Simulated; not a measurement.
Reactions of CH5BClFSi, SMILES `BC[SiH](F)Cl`.

Calculated with an electronic-structure code (gas phase, PBE0-D4/def2-TZVP geometries, no zero-point term in ΔE). CBS: MP2 limit from def2 TZ/QZ plus the TZ coupled-cluster correction, frozen cores. This one scheme is used for every species. Elements past krypton have def2 core potentials. For Br, I, In outer-core shells are correlated without core-valence functions, which leaves a few kJ/mol of doubt a bond. Scalar relativity is left out up to krypton. Each species was taken in one conformer, which may not be the lowest. Close contacts that the SMILES don't draw, and that count in the energies: Br···B 2.32 Å in `BCBr`.

(1) Order these by ΔE at CCSD(T)/CBS, lowest first. (An estimate is asked.)
A. `BC[SiH](F)Cl` → `F[Si]Cl` + `BC`
B. `BC[SiH](F)Cl` + HBr → `BCBr` + `F[SiH2]Cl`
C. `BC[SiH](F)Cl` + `[SiH3]O[SiH2][SiH3]` → `B[SiH]([SiH3])O[SiH3]` + `C[SiH](F)Cl`
D. `BC[SiH](F)Cl` + `C=C(O)[SiH3]` → `BOC(=C)[SiH3]` + `C[SiH](F)Cl`
E. `BC[SiH](F)Cl` + `[F][InH2]` → `[BH2][InH][F]` + `C[SiH](F)Cl`
F. `BC[SiH](F)Cl` + H–F → `FC[SiH](F)Cl` + BH₃
G. `BC[SiH](F)Cl` + HI → `F[SiH](Cl)I` + `BC`
H. `BC[SiH](F)Cl` + CH₄ → `BC[SiH](C)Cl` + H–F

Largest T1 diagnostic: 0.016, for `[F][InH2]`.

Answers

(1) D (-30.5 kcal/mol), G (-13.8 kcal/mol), E (+4.9 kcal/mol), C (+8.0 kcal/mol), B (+16.0 kcal/mol), H (+33.5 kcal/mol), F (+36.2 kcal/mol), A (+41.0 kcal/mol).

Wall-clock times of runs on species here (2 to 14 atoms): PBE0-D4/def2-TZVP relaxation (20 runs), 0.76 s to 3.1 min each; PBE0-D4/def2-TZVP vibrational analysis (16 runs), 1.2 s to 2.3 min each. They ran on 2 to 4 threads of various AMD EPYC, Arm Neoverse and Intel Xeon processors (where recorded). Some hosts were shared with other jobs. The program was a development build.
